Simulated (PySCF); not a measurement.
## Potential energy of FrSe along the bond

Set-up: Fr cc-pVTZ-X2C, Se cc-pVTZ-DK; spin-free X2C with a Gaussian nucleus (PySCF 2.14). Energies in eV from Fr + Se in their ground configurations at the same level. State: doublet, unpaired electrons π ↑.

```json
{"R (Å)": "2.811", "LDA": "-2.451", "UHF": "-0.629"}
{"R (Å)": "2.941", "LDA": "-2.694", "UHF": "-1.046"}
{"R (Å)": "3.072", "LDA": "-2.809", "UHF": "-1.297"}
{"R (Å)": "3.170", "LDA": "-2.837", "UHF": "-1.406"}
{"R (Å)": "3.268", "LDA": "-2.828", "UHF": "-1.465"}
{"R (Å)": "3.366", "LDA": "-2.791", "UHF": "-1.486"}
{"R (Å)": "3.497", "LDA": "-2.714", "UHF": "-1.470"}
{"R (Å)": "3.660", "LDA": "-2.587", "UHF": "-1.402"}
{"R (Å)": "3.856", "LDA": "-2.414", "UHF": "-1.280"}
{"R (Å)": "4.118", "LDA": "-2.174", "UHF": "-1.083"}
```

Put a parabola through the three lowest points of the LDA curve and estimate Re, k and ωe (reduced mass 58.83 u; 1 eV/Å² = 0.16022 mdyn/Å; ωe = 1302.8·√(k/μ) cm⁻¹).

Through R = 3.072, 3.17, 3.268 Å the second-order coefficient is 1.93 eV/Å², so Re ≈ 3.195 Å, k ≈ 0.617 mdyn/Å and ωe ≈ 133 cm⁻¹. A polynomial fit of higher order to the unrounded LDA energies gives Re = 3.190 Å, k = 0.569 mdyn/Å, ωe = 128 cm⁻¹; anharmonicity and rounding make the difference.

The higher-order fit for each curve: LDA: Re = 3.190 Å, ωe = 128 cm⁻¹, De = 2.84 eV; UHF: Re = 3.383 Å, ωe = 115 cm⁻¹, De = 1.49 eV.

These are scalar-relativistic numbers at best; spin–orbit coupling would shift them, the dissociation energy most. Counting both spins, an empty level lies below a filled one in some of these solutions, because spin and occupation are held. The state is the lowest determinant that a PBE0 search found; another state may lie lower at other levels.
